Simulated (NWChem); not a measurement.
```json
[
 {"": "A", "SMILES": "[CH3][La]([CH3])[F]", "formula": "C2H6FLa", "geometry optimised at": "PBE0/def2-SVP"},
 {"": "B", "SMILES": "[SbH]([OH])[OH]", "formula": "SbH3O2", "geometry optimised at": "PBE0/def2-SVP"},
 {"": "C", "SMILES": "[Be]([SH])[OH]", "formula": "BeH2SO", "geometry optimised at": "PBE-D3(BJ)/def2-SVP"},
 {"": "D", "SMILES": "[CH3][Al]([SH])[Cl]", "formula": "CH4AlClS", "geometry optimised at": "PBE0/def2-SVP"}
]
```

Question: Rank by dipole moment, lowest first, as NWChem gives it at PW6B95/def2-SVP; def2 core potentials past Kr. Flexible species stand in one conformer each, which need not be the lowest.

Answer: B (1.21 D), C (2.08 D), D (2.68 D), A (5.12 D)
